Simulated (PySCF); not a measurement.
Choosing a molecule for a target property.

Each SMILES stands for a single optimised conformer of the isolated species, non-relativistic unless stated. Electronic properties by PySCF.

The conformers computed, where there is a choice (atom-mapped SMILES and torsion angles):
- `[CH3:1][C:2](=[O:3])[c:4]1[cH:5][o:6][c:7]([C:8](=[O:9])[Cl:10])[c:11]1[CH3:12]`: C1–C2–C4–C5 0°, O6–C7–C8–O9 180°
- `[cH:1]1[cH:2][cH:3][c:4](-[c:5]2[n:6][n:7][cH:8][s:9]2)[cH:10][cH:11]1`: C3–C4–C5–N6 180°
- `[CH2:1]=[CH:2][C@@H:3]1[CH2:4][P@:5]1(=[O:6])[CH2:7][C:8]([CH3:9])=[O:10]`: C1–C2–C3–C4 13°, C4–P5–C7–C8 85°, P5–C7–C8–C9 161°
- `[CH3:1]/[C:2](=[CH:3]/[CH2:4][C:5](=[O:6])[OH:7])[CH:8]([Cl:9])[Cl:10]`: C2–C3–C4–C5 -98°, C3–C4–C5–O6 -17°, C1–C2–C8–Cl9 -123°, H–O7–C5–C4 180°
- `[CH3:1][CH2:2][C:3]([CH3:4])([CH3:5])[P@@:6]([CH3:7])(=[O:8])[OH:9]`: C1–C2–C3–C4 -178°, C2–C3–P6–C7 -56°, H–O9–P6–C3 -124°
- `[CH2:1]=[C:2]([O:3][C:4]([F:5])([F:6])[F:7])[C:8]([CH3:9])([CH3:10])[CH3:11]`: C1–C2–O3–C4 1°, C2–O3–C4–F5 180°, C1–C2–C8–C9 -119°
- `[CH3:1][CH:2]([CH3:3])[C@@H:4]([F:5])[C@:6]([CH3:7])([F:8])[C:9](=[O:10])[F:11]`: C1–C2–C4–F5 55°, C2–C4–C6–C7 -168°, C4–C6–C9–O10 -78°
- `[CH3:1][N:2]([CH3:3])[SiH2:4][C:5]([CH3:6])([CH3:7])[CH3:8]`: C1–N2–Si4–C5 -52°, N2–Si4–C5–C6 -159°

Question: Wanted: dipole moment above 4.7 D (PBE0/pcSseg-1) and smallest rotational constant above 0.65 GHz (GFN2-xTB), at GFN2-xTB geometries. Which candidate meets both?
A. `CCC(C)(C)[P@@](C)(=O)O`
B. `CC(=O)c1coc(C(=O)Cl)c1C`
C. `N#C/C=C1/C=CC=C1F`
D. `C=C[C@@H]1C[P@]1(=O)CC(C)=O`
E. `C/C(=C/CC(=O)O)C(Cl)Cl`
F. `C1=CC=C(C2=NN=CS2)C=C1`

Answer: D. Computed values:
| species | dipole moment | smallest rotational constant |
| --- | --- | --- |
| C/C(=C/CC(=O)O)C(Cl)Cl | 1.29 D | 0.614 GHz |
| CCC(C)(C)[P@@](C)(=O)O | 2.46 D | 1.093 GHz |
| C1=CC=C(C2=NN=CS2)C=C1 | 3.20 D | 0.516 GHz |
| CC(=O)c1coc(C(=O)Cl)c1C | 4.49 D | 0.374 GHz |
| N#C/C=C1/C=CC=C1F | 4.65 D | 0.958 GHz |
| C=C[C@@H]1C[P@]1(=O)CC(C)=O | 4.83 D | 0.684 GHz |

Question: Wanted: HOMO energy above -7 eV (PBE0/pcSseg-1) and HOMO–LUMO gap below 6 eV (PBE0/pcSseg-1), at GFN2-xTB geometries. Which candidate meets both?
A. `CC(C)[C@@H](F)[C@](C)(F)C(=O)F`
B. `C=C(OC(F)(F)F)C(C)(C)C`
C. `N#C/C=C1/C=CC=C1F`
D. `CC(=O)c1coc(C(=O)Cl)c1C`
E. `C/C(=C/CC(=O)O)C(Cl)Cl`
F. `CN(C)[SiH2]C(C)(C)C`
G. `c1ccc(-c2nncs2)cc1`

Answer: C. Computed values:
```
                       species  HOMO energy  HOMO–LUMO gap
CC(C)[C@@H](F)[C@](C)(F)C(=O)F     -9.07 eV        8.18 eV
       CC(=O)c1coc(C(=O)Cl)c1C     -7.82 eV        5.58 eV
        C=C(OC(F)(F)F)C(C)(C)C     -7.67 eV        7.85 eV
        C/C(=C/CC(=O)O)C(Cl)Cl     -7.52 eV        6.66 eV
            c1ccc(-c2nncs2)cc1     -7.13 eV        5.20 eV
             N#C/C=C1/C=CC=C1F     -6.92 eV        3.62 eV
           CN(C)[SiH2]C(C)(C)C     -6.25 eV        7.33 eV
```

Cost: 9 timed runs behind this (PBE0/pcSseg-1 NMR shielding; inputs of 13 to 25 atoms) took 45 s to 2.5 min of wall time each (median 69 s), on one thread of various AMD EPYC, Arm Neoverse and Intel Xeon processors (where recorded). Some hosts were shared, so the times are rough.
